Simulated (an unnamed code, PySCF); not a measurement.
Molecule: C₄H₈N, net charge 0, doublet state. It need not be the lowest isomer of its formula. 
Coordinates optimised at B3LYP-D3(BJ)/def2-TZVP (unnamed code):
```
C
H 1 1.0999
N 1 1.4168 2 111.42
H 3 1.0266 1 107.38 2 -53.63
C 1 1.5426 2 111.37 3 134.31
H 5 1.0893 1 117.54 2 -29.99
H 5 1.0903 6 109.23 1 125.86
C 5 1.5477 6 117.90 7 129.46
H 8 1.0887 5 117.35 6 -100.93
H 8 1.0903 9 108.74 5 -128.40
C 8 1.5468 9 116.83 10 -127.40
H 11 1.0890 8 118.80 9 101.99
H 11 1.0899 12 109.53 8 130.41
```
Charge 0, spin multiplicity 2.

Total electronic energies in hartree. Cores are frozen in the correlated levels unless marked. Open shells are spin-unrestricted. Spin-orbit coupling is left out. No relativistic terms. Basis-set limits of correlation are two-point, X^-3; Hartree-Fock from the larger set. The bracket is a focal-point correction in the basis named.

```tsv
level	program	energy (Eh)
HF-D4/def2-TZVPD	PySCF + dftd4	-210.61546
B3LYP-D3(BJ)/def2-TZVPD	unnamed code + dftd3	-211.99864
B3LYP-D4/def2-TZVPD	unnamed code + dftd4	-211.99662
PBE0/STO-3G	unnamed code	-209.07818
BHLYP-D4/def2-TZVPD	unnamed code + dftd4	-211.85386
wB97M-V/def2-TZVPD	unnamed code	-211.86948
B2PLYP-D4/def2-TZVPD	unnamed code + dftd4	-211.78118
SCS-MP2/cc-pVDZ	unnamed code	-211.20773
RI-MP2/CBS(cc-pVTZ,cc-pVQZ)+[CCSD(T)-MP2]/cc-pVTZ	unnamed code	-211.6250
```

Totals of different functionals don't rank their quality; only differences between species are comparable.
